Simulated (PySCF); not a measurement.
# C3H4FN2S: g tensor and hyperfine couplings

Compound: C3H4FN2S (doublet state).
Numbering: `[F:1][CH2:2][C:3]1[CH:4]=[N:5][S:6][NH:7]1` (hydrogens: H8, H9 on C2; H10 on C4; H11 on N7)

Structure used (GFN2-xTB), in Å, numbered top down from 1:
```xyz
11
C3H4FN2S angstrom
F     -1.547   -0.589   -1.604
C     -1.298   -0.639   -0.241
C      0.003   -0.004    0.079
C      1.135   -0.556    0.620
N      2.183    0.254    0.754
S      1.818    1.751    0.224
N      0.186    1.361   -0.150
H     -1.293   -1.695    0.043
H     -2.138   -0.118    0.233
H      1.239   -1.578    0.935
H     -0.283    1.816   -0.919
```

The hyperfine couplings belong to this conformer and change with its torsions.

The calculation used UKS B3LYP, pcH-1 on C F H N S, non-relativistic, mean-field spin-orbit, GIAO (PySCF 2.14.0). Isolated species at its GFN2-xTB geometry (one conformer only). A GFN2-xTB geometry isn't a minimum of the functional, and hyperfine couplings can be far from their values at a DFT geometry. No stability test was run, so a lower SCF solution isn't excluded.

* g1, g2, g3: 2.00066, 2.00247, 2.00809
* g_iso: 2.00374
* Form of g: rhombic: the two nearest values differ by 24 % of g3 − g1
* ⟨S²⟩: 0.7628 (exact 0.7500)
* α and β electrons: 31, 30
* HOMO–LUMO gap, α and β orbitals: 3.77, 5.39 eV
* Basis functions: 225

Hyperfine couplings atom by atom, in mT; T1 to T3 are the principal values of the dipolar part (MHz turned into mT with g_iso):

| atom | isotope | a_iso | of which spin–orbit | T1 | T2 | T3 | Mulliken spin population |
| --- | --- | --- | --- | --- | --- | --- | --- |
| F1 | 19F | 4.66 | 0.01 | -1.06 | -1.04 | 2.10 | 0.01 |
| C2 | 13C | -0.42 | 0.00 | -0.05 | -0.02 | 0.07 | 0.00 |
| C3 | 13C | 0.84 | 0.00 | -1.00 | -0.94 | 1.95 | 0.31 |
| C4 | 13C | -0.95 | 0.00 | -0.67 | 0.27 | 0.39 | -0.13 |
| N5 | 14N | 0.62 | 0.01 | -0.69 | -0.68 | 1.37 | 0.36 |
| S6 | 33S | 0.26 | -0.03 | -0.99 | -0.93 | 1.91 | 0.23 |
| N7 | 14N | 0.74 | 0.01 | -0.47 | -0.46 | 0.94 | 0.20 |
| H8 | 1H | -0.03 | 0.00 | -0.11 | -0.07 | 0.18 | 0.00 |
| H9 | 1H | 0.77 | 0.00 | -0.10 | -0.07 | 0.16 | 0.02 |
| H10 | 1H | 0.16 | 0.00 | -0.14 | 0.03 | 0.11 | 0.00 |
| H11 | 1H | 0.89 | 0.00 | -0.53 | -0.23 | 0.75 | 0.00 |

Largest spin populations (Mulliken): N5 (+0.36), C3 (+0.31), S6 (+0.23) and N7 (+0.20). Four atoms exceed +0.15. The positive populations add up to 1.13 and the negative ones to -0.13, together 2S = 1.

C3, the radical centre as drawn in `FC[C]1C=NSN1`, holds a spin population of +0.31 out of 1.

Axes: g3 points within 11° of the C3–C4 bond.

Under fast tumbling the dipolar parts average out, and these isotropic splittings remain: 1 × 19F (F1, I = 1/2, 2 lines) with 4.66 mT, 1 × 1H (H11, I = 1/2, 2 lines) with 0.89 mT, 1 × 14N (N7, I = 1, 3 lines) with 0.74 mT, 1 × 14N (N5, I = 1, 3 lines) with 0.62 mT, 2 × 1H (H8/H9, I = 1/2, 3 lines) with 0.37 mT and 1 × 1H (H10, I = 1/2, 2 lines) with 0.16 mT.

Nuclei that the bonding pattern makes equivalent are averaged, as if the motion that swaps them (rotation, inversion, ring flip) were fast. The 1H value of +10.3 MHz is a mean of couplings from -0.9 to 21.6 MHz in this one geometry, not an average over conformers.

The 33S coupling of S6 (7.3 MHz) shows only in satellite lines or after enrichment, since that isotope makes up about 0.76 % of natural sulfur.

The 13C coupling of C4 (-26.7 MHz) shows only in satellite lines or after enrichment, since that isotope makes up about 1.07 % of natural carbon.

Run time: the PySCF run behind this (11 atoms in its input) took 57 s of wall time on one thread of Arm Neoverse V2, with a peak memory of 0.87 GiB. The host was shared with other jobs.
